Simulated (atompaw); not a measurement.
# magnesium PAW (atompaw): all-electron and pseudo phase curves

atompaw 4.2.0.5 input, output lines left out:

```
Mg 12
GGA-PBESOL scalarrelativistic loggrid 1500 logderivrange -8 5 326
3 3 0 0 0 0
3 0 1.75
3 1 0.25
0 0 0
c
v
v
v
v
2
1.50 1.45 1.15 1.45
n
n
y
0.45
y
2.15
n
custom rrkj gramschmidtortho sinc
bessel
1.10
1.50
1.00
1.45
1.30
1.30
```

The phase is arctan(r·u′/u) with u = r·R(r), unwrapped; energies in Ry, scanned from -8 to 5 Ry. A pole is an energy at which the radial function vanishes at the test radius. The pseudo phase is shifted by a multiple of π to meet the all-electron one at the reference energy, and phase errors are pseudo minus all-electron; the curves can meet again beyond the range given. Levels narrower than the energy grid can be missing from the lists of poles.

```
channel  radius (bohr)  reference energy (Ry)  poles, all-electron  poles, pseudo  unbroken range about the reference energy with phases within 0.05 rad  phase error 1 Ry above the reference energy (rad)
      s           1.51                  -0.36                -5.52          -5.52                                                        the whole range                                             +0.001
      p           1.51                  -0.11                -3.03          -3.03                                                              below 2.7                                             +0.001
      d           1.51                   0.45                 none           none                                                        the whole range                                             -0.000
```

Phases in the s channel:

```
E (Ry)  all-electron  pseudo
 -8.00         1.248   1.250
 -7.76         1.230   1.232
 -7.52         1.207   1.209
 -7.28         1.175   1.178
 -7.04         1.129   1.131
 -6.80         1.051   1.054
 -6.56         0.894   0.897
 -6.32         0.448   0.453
 -6.08        -0.721  -0.720
 -5.84        -1.335  -1.335
 -5.60        -1.533  -1.533
 -5.36        -1.625  -1.625
 -5.12        -1.679  -1.679
 -4.88        -1.716  -1.715
 -4.64        -1.744  -1.743
 -4.40        -1.766  -1.765
 -4.16        -1.785  -1.784
 -3.92        -1.802  -1.801
 -3.68        -1.818  -1.817
 -3.44        -1.833  -1.832
 -3.20        -1.847  -1.846
 -2.96        -1.862  -1.861
 -2.72        -1.876  -1.876
 -2.48        -1.891  -1.891
 -2.24        -1.907  -1.907
 -2.00        -1.924  -1.924
 -1.76        -1.942  -1.942
 -1.52        -1.961  -1.961
 -1.28        -1.982  -1.982
 -1.04        -2.005  -2.005
 -0.80        -2.030  -2.030
 -0.56        -2.058  -2.058
 -0.32        -2.090  -2.090
 -0.08        -2.126  -2.126
  0.16        -2.168  -2.167
  0.40        -2.216  -2.215
  0.64        -2.272  -2.271
  0.88        -2.338  -2.336
  1.12        -2.416  -2.413
  1.36        -2.510  -2.505
  1.60        -2.622  -2.614
  1.84        -2.754  -2.741
  2.08        -2.908  -2.889
  2.32        -3.079  -3.054
  2.56        -3.261  -3.229
  2.80        -3.442  -3.405
  3.04        -3.611  -3.571
  3.28        -3.761  -3.720
  3.52        -3.891  -3.850
  3.76        -4.000  -3.960
  4.00        -4.091  -4.052
  4.24        -4.167  -4.130
  4.48        -4.231  -4.196
  4.72        -4.286  -4.252
  4.96        -4.332  -4.300
```

The atompaw run behind this took 3.6 s on one thread (processor not recorded).
